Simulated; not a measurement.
All-electron atom: Am XLI in [Kr] 4d10 4f9.

Method: scalar-relativistic Kohn-Sham, PBEsol, spin-polarised, spherical densities, finite nucleus; open shells are filled with parallel spins first (spin-orbit coupling, left out, can overturn this in heavy ions); Fermi nuclear charge, rms radius 5.9048 fm; computed with a radial shooting solver on a logarithmic mesh with Libxc functionals.

Energy parts (eV):
total: -801622.36
kinetic: 958525.25
electron-nucleus: -1955622.39
Hartree: 207220.69
exchange-correlation: -11745.91

Orbitals (lengths in bohr, moments of r in powers of bohr; r(90%) holds 90 % of the orbital's charge):
| orbital | occ. | eigenvalue (eV) | <r^4> | r(90%) | <r^2> |
|---|---|---|---|---|---|
| 1s up | 1 | -126899.3 | 1.651e-07 | 0.0242 | 0.0002391 |
| 1s down | 1 | -126899.4 | 1.651e-07 | 0.0242 | 0.0002391 |
| 2s up | 1 | -25259.38 | 0.00002222 | 0.0854 | 0.003553 |
| 2s down | 1 | -25259.02 | 0.00002221 | 0.0854 | 0.003553 |
| 2p up | 3 | -21033.69 | 0.00002086 | 0.0840 | 0.003229 |
| 2p down | 3 | -21033.36 | 0.00002085 | 0.0840 | 0.003229 |
| 3s up | 1 | -7555.037 | 0.0007724 | 0.207 | 0.02265 |
| 3s down | 1 | -7547.501 | 0.0007705 | 0.206 | 0.02262 |
| 3p up | 3 | -6387.975 | 0.0009370 | 0.217 | 0.02451 |
| 3p down | 3 | -6379.926 | 0.0009344 | 0.217 | 0.02448 |
| 3d up | 5 | -5427.114 | 0.0007209 | 0.204 | 0.02041 |
| 3d down | 5 | -5420.808 | 0.0007178 | 0.204 | 0.02037 |
| 4s up | 1 | -2978.144 | 0.01373 | 0.421 | 0.09869 |
| 4s down | 1 | -2967.467 | 0.01378 | 0.422 | 0.09887 |
| 4p up | 3 | -2581.290 | 0.01834 | 0.454 | 0.1134 |
| 4p down | 3 | -2571.428 | 0.01842 | 0.454 | 0.1136 |
| 4d up | 5 | -2208.260 | 0.02072 | 0.470 | 0.1182 |
| 4d down | 5 | -2198.477 | 0.02086 | 0.471 | 0.1185 |
| 4f up | 7 | -1837.864 | 0.01779 | 0.456 | 0.1048 |
| 4f down | 2 | -1826.420 | 0.01802 | 0.458 | 0.1054 |

The highest occupied level is 4f down at -1826.4 eV. Spin moment in Bohr magnetons: 5. For comparison, the ionisation energy in NIST's Atomic Spectra Database is 1820 eV (theoretical). In exact Kohn-Sham theory the highest level is minus the ionisation energy; the functional's error, spin-orbit coupling or QED terms that a run lacks, the filling of open shells and the uncertainty of a tabulated value can all part the two. The spin density at the nucleus is -116.9 e/bohr^3 (1s 0.2, 2s -28.9, 3s -225.2, 4s 137.1). Summed over all electrons, <r^2> = 3.430 bohr^2, which gives a Langevin (diamagnetic) susceptibility term of -2.72 x 10^-6 cm^3/mol.

Timing: the run behind this took 0.2 s on one thread (processor not recorded).
